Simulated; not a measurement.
Reactions of C2H8N2Sn, SMILES `C[N](C)[Sn][NH2]`.

Program: an electronic-structure code. Geometries: PBE0-D4/def2-TZVP. ΔE: electronic, gas phase. CBS: MP2 limit from def2 TZ/QZ plus the TZ coupled-cluster correction, frozen cores. This one scheme is used for every species. DFT in def2-TZVPP. B3LYP here is the variant with VWN-RPA as its local correlation; programs differ in this. def2 core potentials past Kr. For Sn outer-core shells are correlated without core-valence functions, which leaves a few kJ/mol of doubt a bond. One conformer a species, not always the lowest.

| reaction | PBE-D4 (kJ/mol) | B3LYP-D4 (kJ/mol) | HF/CBS(def2) (kJ/mol) |
| --- | --- | --- | --- |
| `C[N](C)[Sn][NH2]` + `CC(C)C=O` → `C[CH](C)[Sn][NH2]` + `CN(C)C=O` | -8 | -1 | 12 |
| `C[N](C)[Sn][NH2]` + `[SiH3]N[SiH3]` → `[NH2][Sn][N]([SiH3])[SiH3]` + dimethylamine | -20 | -20 | -21 |
| `C[N](C)[Sn][NH2]` + HCl → `C[N](C)[Sn][Cl]` + NH₃ | -118 | -120 | -123 |
| `C[N](C)[Sn][NH2]` + dimethylamine → `C[N](C)[Sn][N](C)C` + NH₃ | 2 | 4 | 30 |
| `C[N](C)[Sn][NH2]` + H–F → `[NH2][Sn][F]` + dimethylamine | -75 | -79 | -108 |
| `C[N](C)[Sn][NH2]` + H₂O → `C[N](C)[Sn][OH]` + NH₃ | -36 | -36 | -34 |
| `C[N](C)[Sn][NH2]` + H₂S → `[NH2][Sn][SH]` + dimethylamine | -69 | -67 | -87 |
| `C[N](C)[Sn][NH2]` + `C[Si](C)(N)O` → `C[N](C)[Sn][OH]` + `C[Si](C)(N)N` | 13 | 16 | 23 |

**Question.** Give the CCSD(T)/CBS values in the same order. (Best estimate.)

**Answer.** The calculation gave: 9, -23, -116, 2, -68, -32, -63, 16 kJ/mol.

Largest T1 diagnostic: 0.017, for `C[N](C)[Sn][Cl]`.

Wall-clock times of runs on species here (2 to 19 atoms): PBE-D4/def2-TZVPP single point (19 runs), 0.2 to 6.5 s each on 2 to 4 threads, plus one NVIDIA H100 GPU for 2 of the runs; PBE0-D4/def2-TZVP vibrational analysis (17 runs), 0.8 s to 5.3 min each on 2 to 4 threads. They ran on various AMD EPYC, Arm Neoverse and Intel Xeon processors (where recorded). Some hosts and some GPUs were shared, and the program was a development build.
